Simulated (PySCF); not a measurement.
Constitutional and geometric isomers with formula CH3B2N. All species are isolated molecules in the gas phase. One relaxed conformer stands for each flexible species; it need not be the lowest. Strings in code marks are SMILES.

Calculation: ωB97X-D3(BJ)/def2-TZVP // PBE0-D3(BJ)/def2-TZVP (PySCF). Delta-SCF ions had no search for a lower state. Excitations are Tamm–Dancoff values on a coarser integration grid. The basis has no diffuse functions, so Rydberg states are missing or too high.

```csv
species,HOMO (eV),vertical ionisation energy (Delta-SCF) (eV),T1 excitation (TDA) (eV),S1 oscillator strength,S1 excitation (TDA) (eV)
`B(=C/B=N)/[H]`,-9.26,9.26,3.22,0.000,3.49
`B=BN=C`,-7.30,7.20,…,0.000,…
`B=NB=C`,…,…,…,0.000,3.15
`NB1B=C1`,-9.46,9.43,2.75,0.006,3.39
```

### Question
Fill in the missing entries.

### Answer

- `B=BN=C`, T1 excitation (TDA) (eV): 0.17
- `B=BN=C`, S1 excitation (TDA) (eV): 0.60
- `B=NB=C`, HOMO (eV): -8.10
- `B=NB=C`, vertical ionisation energy (Delta-SCF) (eV): 7.98
- `B=NB=C`, T1 excitation (TDA) (eV): 2.95
